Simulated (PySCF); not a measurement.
CH9FOSi3, SMILES C[SiH2][SiH2]O[SiH2]F. Atoms are numbered in the order given.

```xyz
15

C      3.2563     1.1630    -0.3018
Si     1.5633     0.4084    -0.6640
Si     0.2629     0.4241     1.2967
O     -1.2528    -0.2482     1.0308
Si    -2.2298    -0.8361    -0.1468
F     -1.3594    -0.9398    -1.5193
H      3.1619     2.2038     0.0465
H      3.8823     1.1663    -1.2083
H      3.7893     0.5909     0.4740
H      0.8595     1.1960    -1.7234
H      1.7128    -1.0010    -1.1421
H      0.9295    -0.3550     2.3857
H      0.0761     1.8221     1.7974
H     -2.6847    -2.2024     0.2066
H     -3.3567     0.0948    -0.4016
```
Charge 0, spin multiplicity 1.

Geometry optimised at r2SCAN-D4/def2-SVP. This is a generated structure with no PubChem entry under its InChIKey; it may be hypothetical. One conformer was computed; it need not be the lowest.

The numbers are results of PBE/def2-TZVP in PySCF, not measurements.

ESP charges are fitted to the potential on shells at 1.4 to 2.0 van der Waals radii. Atomic charges (e):

```csv
atom,IAO,Mulliken,ESP fit,meta-Löwdin,Löwdin
C1,-0.71,-0.47,-0.78,-0.58,-0.48
Si2,0.42,0.08,0.43,0.33,?
Si3,0.67,0.25,0.28,0.58,?
O4,-0.84,-0.31,-0.34,-0.79,?
Si5,1.23,0.49,0.54,1.09,0.04
F6,-0.52,-0.29,-0.27,-0.49,0.01
H7,0.16,0.14,0.20,0.13,?
H8,0.16,0.14,0.21,0.14,?
H9,0.16,0.14,0.20,0.13,?
H10,-0.10,-0.02,-0.09,-0.07,-0.02
H11,-0.09,-0.02,-0.09,-0.07,-0.02
H12,-0.12,-0.03,-0.07,-0.09,?
H13,-0.12,-0.03,-0.07,-0.09,?
H14,-0.15,-0.04,-0.07,-0.11,-0.04
H15,-0.16,-0.04,-0.07,-0.12,-0.04
```

**Question.** What belongs in the gaps? (Estimate from the structure and the level; the computed values follow.)

**Answer.** 
- Si2, Löwdin: 0.13
- Si3, Löwdin: 0.08
- O4, Löwdin: 0.01
- H7, Löwdin: 0.13
- H8, Löwdin: 0.13
- H9, Löwdin: 0.13
- H12, Löwdin: -0.03
- H13, Löwdin: -0.03

Computed Mayer and Wiberg (Löwdin basis) orders of the bonds:
```json
[
 {"bond": "C1–Si2", "Mayer": "0.99", "Wiberg": "1.26"},
 {"bond": "Si2–Si3", "Mayer": "0.95", "Wiberg": "1.09"},
 {"bond": "Si3–O4", "Mayer": "1.12", "Wiberg": "1.52"},
 {"bond": "O4–Si5", "Mayer": "1.24", "Wiberg": "1.65"},
 {"bond": "Si5–F6", "Mayer": "1.12", "Wiberg": "1.72"},
 {"bond": "C1–H7", "Mayer": "0.95", "Wiberg": "0.90"},
 {"bond": "C1–H8", "Mayer": "0.94", "Wiberg": "0.90"},
 {"bond": "C1–H9", "Mayer": "0.95", "Wiberg": "0.90"},
 {"bond": "Si2–H10", "Mayer": "0.93", "Wiberg": "0.92"},
 {"bond": "Si2–H11", "Mayer": "0.93", "Wiberg": "0.92"},
 {"bond": "Si3–H12", "Mayer": "0.92", "Wiberg": "0.93"},
 {"bond": "Si3–H13", "Mayer": "0.91", "Wiberg": "0.93"},
 {"bond": "Si5–H14", "Mayer": "0.93", "Wiberg": "0.95"},
 {"bond": "Si5–H15", "Mayer": "0.92", "Wiberg": "0.94"}
]
```
